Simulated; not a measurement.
Cost and result up the ladder for Cu(amdMe)(C3H6) (C₇H₁₅CuN₂) (25 atoms). Charge 0, multiplicity 1. Geometry: PBE-D4/def2-SVP.

Cartesian coordinates in Å:
```
Cu -0.491 -0.537 0.648
N 1.481 -0.217 0.451
C 2.768 -0.278 1.081
C 1.288 0.232 -0.795
C 2.416 0.709 -1.676
N -0.001 0.191 -1.156
C -0.500 0.607 -2.437
H 3.517 -0.886 0.516
H 2.669 -0.745 2.082
H 3.236 0.726 1.244
H 3.097 -0.134 -1.920
H 3.028 1.469 -1.147
H 2.054 1.147 -2.624
H -1.592 0.423 -2.483
H -0.050 0.054 -3.299
H -0.355 1.697 -2.645
C -1.457 -1.219 2.250
C -2.364 -0.931 1.211
C -3.220 0.311 1.159
H -1.323 -0.514 3.090
H -1.123 -2.253 2.439
H -2.707 -1.770 0.575
H -3.335 0.686 0.121
H -4.243 0.102 1.544
H -2.796 1.131 1.772
```

The program on 2 threads of AMD EPYC 7R13 on a shared host and a share (18 GiB) of an NVIDIA H100 80GB HBM3. Times are rough, and most runs start from the orbitals of an earlier one. No level here is sound enough to serve as a yardstick. Binding counts from free atoms at the same level (Cu doublet, N quartet, C triplet, H doublet; other spins of the atoms weren't run), without zero-point energy or a counterpoise term.

The 6-31G sets use Cartesian d functions. B3LYP takes the VWN-RPA correlation. HSE06 is defined as in plane-wave codes, on full-range PBE exchange. Single mean-field runs in def2-TZVP are fitted with def2-universal-jkfit.

Run but left out: HF/6-31G, PBE-QIDH/def2-TZVP (restricted singlet, unstable in another Hartree–Fock run and untested here); CCSD(T)/def2-TZVP (restricted singlet, unstable towards broken spin symmetry).

```json
{"level": "B3LYP-D4/6-31G", "functions": "140", "wall time": "1.8 s", "binding energy per atom (eV)": "4.10", "remarks": "restricted SCF unstable in HF"}
{"level": "PBE0-D4/def2-SVP", "functions": "232", "wall time": "1.8 s", "binding energy per atom (eV)": "4.18", "remarks": "restricted SCF unstable in HF"}
{"level": "PBE-D4/def2-SVP", "functions": "232", "wall time": "2 s", "binding energy per atom (eV)": "4.27", "remarks": "restricted SCF unstable in HF"}
{"level": "PBE0-D4/def2-TZVP", "functions": "414", "wall time": "2.1 s", "binding energy per atom (eV)": "4.11", "remarks": "restricted SCF unstable in HF"}
{"level": "LDA (SPW92)/def2-TZVP", "functions": "414", "wall time": "2.1 s", "binding energy per atom (eV)": "4.71", "remarks": "restricted SCF unstable in HF"}
{"level": "HSE06-D4/def2-TZVP", "functions": "414", "wall time": "2.3 s", "binding energy per atom (eV)": "4.11", "remarks": "restricted SCF unstable in HF"}
{"level": "PBE-D4/def2-TZVP (with forces)", "functions": "414", "wall time": "3.4 s", "binding energy per atom (eV)": "4.20", "remarks": "restricted SCF unstable in HF"}
{"level": "r2SCAN-D4/def2-TZVP (with forces)", "functions": "414", "wall time": "3.4 s", "binding energy per atom (eV)": "4.10", "remarks": "restricted SCF unstable in HF"}
```
